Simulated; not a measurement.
Computed with an electronic-structure code on PBE0-D4/def2-TZVP structures; ΔE is electronic, products minus reactants. CCSD(T)/CBS adds triple-zeta CCSD(T) − MP2 to the extrapolated MP2 energy (def2 sets, frozen cores). Functionals use def2-TZVPP. Elements past krypton have def2 core potentials. For Sn outer-core shells are correlated without core-valence functions, which leaves a few kJ/mol of doubt a bond. One conformer a species, not always the lowest.

Consider the redistribution: `C[S][Sn][OH]` + `CC1=CC(C)=[O+][Sn-]([Cl])[O]1` → `CC1=CC(C)=[O+][Sn-]([OH])[O]1` + `C[S][Sn][Cl]`.

`C[S][Sn][OH]`:

Cartesian coordinates in Å:
```
C 0.035 0.424 1.019
S 0.481 -1.330 0.905
Sn 0.292 -1.898 -1.461
O -0.276 -0.131 -2.152
H 0.717 1.047 0.438
H 0.118 0.713 2.066
H -0.993 0.594 0.698
H -0.375 0.580 -1.513
```

`CC1=CC(C)=[O+][Sn-]([Cl])[O]1`:

```xyz
16

C    -0.768    0.919   -2.290
C    -0.437    0.847   -0.834
C    -0.176   -0.392   -0.249
C     0.081   -0.616    1.104
C     0.268   -2.014    1.597
O     0.167    0.285    2.000
Sn    0.423    2.385    1.686
Cl    2.648    2.048    0.837
O    -0.429    1.968   -0.230
H     0.017    1.488   -2.796
H    -1.701    1.471   -2.421
H    -0.854   -0.065   -2.748
H    -0.217   -1.259   -0.892
H     0.096   -2.758    0.821
H     1.288   -2.114    1.976
H    -0.406   -2.193    2.438
```

`CC1=CC(C)=[O+][Sn-]([OH])[O]1`:

```xyz
17

C    -1.123   -1.741    1.619
C    -0.212   -0.700    1.047
C    -0.185   -0.502   -0.336
C     0.689    0.352   -1.017
C     0.681    0.364   -2.514
O     1.527    1.135   -0.475
Sn    1.635    1.748    1.604
O     0.000    2.866    1.460
O     0.492   -0.074    1.897
H    -1.700   -2.260    0.855
H    -1.803   -1.266    2.331
H    -0.527   -2.464    2.181
H    -0.845   -1.113   -0.936
H     1.680    0.111   -2.876
H    -0.046   -0.329   -2.935
H     0.464    1.378   -2.859
H    -0.728    2.496    0.954
```

`C[S][Sn][Cl]`:

```xyz
7

C    -0.863    0.345   -0.322
S    -0.360    0.289    1.417
Sn    1.850   -0.655    1.603
Cl    2.297   -1.063   -0.704
H    -0.080   -0.045   -0.972
H    -1.767   -0.251   -0.438
H    -1.076    1.380   -0.585
```

```csv
level,ΔE (kJ/mol)
B97M-V,7.0
HF/CBS(def2),6.8
```

Problem. What does CCSD(T)/CBS give? (An estimate is asked.)

Solution. The calculation gave: +7.1 kJ/mol. The listed levels differ from it by -0.1, -0.3 kJ/mol.

Largest T1 diagnostic among the species: 0.017.

At CCSD(T), def2-SVP lies −6.0 kJ/mol from the extrapolated value and def2-TZVPP −1.0 kJ/mol. Leaving LDA and LC-ωPBE aside and taking each functional with its dispersion term where it has one, the values, not all of them listed here, spread over 3.6 kJ/mol, from PBE-D4 to ωB97X-V.

CCSD(T)/CBS has its own doubt, a few kJ/mol and more with outer-core shells, so smaller differences from it don't rank the levels.

Wall times of runs on species here (7 to 17 atoms): PBE-D4/def2-TZVPP single point (4 runs), 1.9 to 15 s each on 2 to 5 threads, plus one NVIDIA H100 GPU for 2 of the runs; CCSD(T)/def2-SVP single point (4 runs), 3.1 to 10 s each on 2 to 5 threads, plus one NVIDIA H100 GPU for 2 of the runs; LC-wPBE/def2-TZVPP single point (3 runs), 6.5 to 12 s each on 2 to 5 threads, plus one NVIDIA H100 GPU for 2 of the runs; B97M-V/def2-TZVPP single point (4 runs), 6.5 to 16 s each on 2 to 5 threads, plus one NVIDIA H100 GPU for 2 of the runs; CCSD(T)/def2-TZVPP single point (4 runs), 6 to 57 s each on 2 to 5 threads, plus one NVIDIA H100 GPU for 3 of the runs; PBE0-D4/def2-TZVP vibrational analysis, 93 s on 4 threads. They ran on AMD EPYC 7R13 or Intel Xeon Platinum 8259CL (where recorded). Some hosts and some GPUs were shared with other jobs. The program was a development build.
